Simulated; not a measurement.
Results of a calculation; reference values are marked as such.
The nuclear charge of neutral einsteinium is varied continuously with 99 electrons held in [Rn] 5f11 7s2. Code: a radial shooting solver on a logarithmic mesh with Libxc functionals. Model: Dirac Kohn-Sham, PBEsol, spin-unpolarised, spherical densities, finite nucleus; open shells fill j = l - 1/2 first; Fermi nuclear charge, rms radius 5.85 fm (estimated from 0.836 A^(1/3) + 0.57 fm). By the Hellmann-Feynman theorem dE/dZ = E(electron-nucleus)/Z, the electronic potential at the nucleus (averaged over a nucleus of fixed radius).

| Z | E (hartree) | E(electron-nucleus)/Z (hartree) | HOMO | e(HOMO) (eV) | <r> HOMO (bohr) |
|---|---|---|---|---|---|
| 98.75 | -33736.5955 | -898.278 | 5f7/2 | -0.866 | 1.235 |
| 99 | -33961.7065 | -902.612 | 5f7/2 | -3.536 | 1.197 |
| 99.25 | -34187.9028 | -906.960 | 7s1/2 | -5.638 | 3.697 |
| 99.5 | -34415.1880 | -911.324 | 7s1/2 | -7.349 | 3.544 |
| 99.75 | -34643.5661 | -915.704 | 7s1/2 | -9.165 | 3.411 |
| 100 | -34873.0416 | -920.103 | 7s1/2 | -11.079 | 3.294 |

The central difference of E at Z = 99 is -902.614 hartree, to compare with the third column; the second derivative is -17.4 hartree.

Run times: 6 timed runs behind this took 0.16 to 0.31 s of wall time each (median 0.16 s), on one thread (processor not recorded).
